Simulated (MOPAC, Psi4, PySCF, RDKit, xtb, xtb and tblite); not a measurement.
Internal rotation in SMILES c1(-c2c(cccc2)OC)ccco1 (C₁₁H₁₀O₂). Scanned: dihedral C1–O2–C3–C4; all other coordinates were relaxed at GFN2-xTB. Points at φ and −φ are mirror images.

Geometry of the scan point at -90° (Å):
```
23

C      2.3555    -1.9076    -0.4370
O      1.0531    -1.3623    -0.4465
C      0.9915    -0.0716     0.0505
C      0.7696     0.1098     1.4078
C      0.6908     1.3805     1.9486
C      0.8465     2.4853     1.1278
C      1.0626     2.3153    -0.2245
C      1.1337     1.0411    -0.7926
C      1.3406     0.9086    -2.2231
C      1.1768    -0.1462    -3.0868
C      1.5036     0.3368    -4.3728
C      1.8419     1.6447    -4.2069
O      1.7445     2.0018    -2.9186
H      2.2666    -2.9188    -0.8301
H      2.7626    -1.9458     0.5797
H      3.0350    -1.3266    -1.0704
H      0.6559    -0.7640     2.0322
H      0.5128     1.5063     3.0059
H      0.7937     3.4808     1.5426
H      1.1761     3.1734    -0.8693
H      0.8464    -1.1311    -2.8320
H      1.4872    -0.2134    -5.2913
H      2.1592     2.3980    -4.9008
```

GFN2-xTB (xtb and tblite); MMFF94 // GFN2-xTB (RDKit); PBE0/def2-SVP // GFN2-xTB (Psi4); PBE0-D3(BJ)/def2-SVP // GFN2-xTB (Psi4); PBE/def2-SVP // GFN2-xTB (Psi4); PBE-D3(BJ)/def2-SVP // GFN2-xTB (Psi4); UFF // GFN2-xTB (RDKit); AM1, restricted, heats of formation // GFN2-xTB (MOPAC); GFN1-xTB // GFN2-xTB (xtb); RKS-B3LYP/6-31G* = PySCF with restricted B3LYP/6-31G*, spherical d, density fitting // GFN2-xTB; RKS-B3LYP/3-21G = PySCF with restricted B3LYP/3-21G, density fitting // GFN2-xTB; RKS-LDA (SVWN5)/6-31G* = restricted LDA (SVWN5)/6-31G*, spherical d, density fitting // GFN2-xTB in PySCF.

Least-squares fit of E(φ) = a0 + Σ (a_n cos nφ + b_n sin nφ), n = 1 to 4, to the 12 scan points, in kJ/mol above the lowest point of each profile (levels whose profile four harmonics don't fit are not listed):

```
method                     a0      a1    b1     a2    b2     a3    b3     a4    b4  rms of fit
----------------------  -----  ------  ----  -----  ----  -----  ----  -----  ----  ----------
GFN2-xTB                13.78   -9.28  0.00  -2.30  0.00  -2.44  0.00  -0.15  0.00        0.54
MMFF94                   9.80  -13.88  0.00   5.43  0.00  -0.85  0.00  -1.24  0.00        0.85
PBE0/def2-SVP           18.30  -16.61  0.00   2.24  0.00  -3.59  0.00  -0.79  0.00        0.39
PBE0-D3(BJ)/def2-SVP    16.93  -15.19  0.00   2.38  0.00  -3.75  0.00  -0.85  0.00        0.45
PBE/def2-SVP            19.76  -17.01  0.00   1.09  0.00  -3.71  0.00  -0.45  0.00        0.41
PBE-D3(BJ)/def2-SVP     18.39  -15.54  0.00   1.22  0.00  -3.93  0.00  -0.51  0.00        0.49
UFF                     13.97  -14.51  0.00   1.99  0.00  -2.41  0.00   1.42  0.00        0.32
AM1                      7.97   -9.21  0.00   2.71  0.00  -1.40  0.00  -0.33  0.00        0.60
GFN1-xTB                13.21  -11.20  0.00  -0.10  0.00  -2.41  0.00   0.39  0.00        0.41
RKS-B3LYP/6-31G*        16.53  -16.42  0.00   3.88  0.00  -3.49  0.00  -0.89  0.00        0.34
RKS-B3LYP/3-21G         20.31  -20.43  0.00   4.69  0.00  -4.06  0.00  -0.78  0.00        0.23
RKS-LDA (SVWN5)/6-31G*  20.37  -16.02  0.00   0.62  0.00  -4.99  0.00  -0.38  0.00        0.68
```
